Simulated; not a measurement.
Reactions of `[NH2][GeH2][CH]=O`.

Gas-phase electronic energies from the program, PBE0-D4/def2-TZVP geometries. CBS: MP2 limit from def2 TZ/QZ plus the TZ coupled-cluster correction, frozen cores. This one scheme is used for every species. Functionals use def2-TZVPP. For Ga, Ge, Se outer-core shells are correlated without core-valence functions, which leaves a few kJ/mol of doubt a bond. Scalar relativity is left out up to krypton. Each species was taken in one conformer, which may not be the lowest.

```tsv
reaction	CCSD/CBS(def2) (kcal/mol)	r2SCAN-D4 (kcal/mol)	CCSD(T)/CBS(def2) (kcal/mol)
`[NH2][GeH2][CH]=O` + `Cl[CH2][GeH3]` → `[NH2][GeH2][Cl]` + `O=C[CH2][GeH3]`	-43.7	-45.3	-43.3
`[NH2][GeH2][CH]=O` → `O[CH]1[NH][GeH2]1`	32.6	27.3	31.4
`[NH2][GeH2][CH]=O` + dimethyl ether → `[NH2][GeH3]` + `COCC=O`	-2.9	-3.1	-2.8
`[NH2][GeH2][CH]=O` + `BCC(F)Cl` → `O=[CH][GeH2][Cl]` + `BCC(N)F`	-22.5	-23.5	-22.1
`[NH2][GeH2][CH]=O` + `N[SiH2][S][GeH2][NH2]` → `[NH2][GeH2][S][GeH2][NH2]` + `N[SiH2]C=O`	0.1	0.5	0.0
`[NH2][GeH2][CH]=O` + `C[SiH3]` → `[NH2][GeH2][CH2][SiH3]` + `C=O`	-4.5	-2.1	-4.6
`[NH2][GeH2][CH]=O` + `[F][Ga]([SiH3])[Cl]` → `O=[CH][GeH2][SiH3]` + `[NH2][Ga]([F])[Cl]`	-6.8	-6.7	-6.9
`[NH2][GeH2][CH]=O` → `C=O` + `[NH2][GeH]`	13.3	16.5	13.9
`[NH2][GeH2][CH]=O` + H₂Se → `O=[CH][GeH2][SeH]` + NH₃	-14.6	-15.8	-14.9
`[NH2][GeH2][CH]=O` + `N[SiH](O)Cl` → `[NH2][GeH2][O][SiH](N)Cl` + `C=O`	-20.4	-19.3	-20.4
```

Largest T1 diagnostic: 0.015, for `C=O`.

Wall-clock times of runs on species here (3 to 13 atoms): PBE0-D4/def2-TZVPP single point (26 runs), 0.35 to 7.5 s each on 2 to 4 threads, plus one NVIDIA H100 GPU for 3 of the runs; CCSD(T)/def2-TZVPP single point (26 runs), 1 s to 5.2 min each on 2 to 4 threads, plus one NVIDIA H100 GPU for 3 of the runs. They ran on various AMD EPYC and Arm Neoverse processors (where recorded). Some hosts and some GPUs were shared, so the times are rough. The program was a development build.
